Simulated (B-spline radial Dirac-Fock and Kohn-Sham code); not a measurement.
These are calculated numbers from a B-spline atomic structure program; the model is configuration-average Dirac-Fock orbitals.

**Question.** This computed X-ray form factor belongs to an atom or ion in its tabulated ground configuration. Which?

```
sin θ/λ (Å⁻¹)      f₀
         0.25  48.426
          0.7  27.570
          0.8  24.778
          0.9  22.457
            1  20.564
          1.2  17.789
          2.5   8.348
            3   6.432
          3.5   5.378
```

**Answer.** Eu, with 63 electrons in [Xe] 4f7 6s2. f₀ tends to the number of electrons as s goes to zero, which the first rows give only roughly, and the rate of fall reflects the nuclear charge, 63.

**Question.** This computed X-ray form factor belongs to an atom or ion in its tabulated ground configuration. Which?

```csv
sin θ/λ (Å⁻¹),f₀
0.05,17.860
0.07,17.727
0.18,16.327
0.22,15.605
0.28,14.408
0.85,6.880
1.64,3.805
2.05,2.657
3.97,1.135
```

**Answer.** Cr⁶⁺, with 18 electrons in [Ne] 3s2 3p6. f₀ tends to the number of electrons as s goes to zero, which the first rows give only roughly, and the rate of fall reflects the nuclear charge, 24.

**Question.** This computed X-ray form factor belongs to an atom or ion in its tabulated ground configuration. Which?

| sin θ/λ (Å⁻¹) | f₀ |
| --- | --- |
| 0.11 | 26.766 |
| 0.24 | 25.912 |
| 0.28 | 25.534 |
| 0.33 | 24.995 |
| 0.44 | 23.581 |
| 0.52 | 22.399 |
| 0.6 | 21.129 |
| 0.82 | 17.477 |
| 1.11 | 13.100 |

**Answer.** Pd¹⁹⁺, with 27 electrons in [Ar] 3d9. f₀ tends to the number of electrons as s goes to zero, which the first rows give only roughly, and the rate of fall reflects the nuclear charge, 46.

**Question.** This computed X-ray form factor belongs to an atom or ion in its tabulated ground configuration. Which?

```csv
sin θ/λ (Å⁻¹),f₀
0.05,77.513
0.2,71.018
0.3,64.254
0.35,60.726
0.45,54.061
0.7,41.552
1.1,29.318
3.5,9.117
5,5.544
```

**Answer.** At⁷⁺, with 78 electrons in [Xe] 4f14 5d10. f₀ tends to the number of electrons as s goes to zero, which the first rows give only roughly, and the rate of fall reflects the nuclear charge, 85.
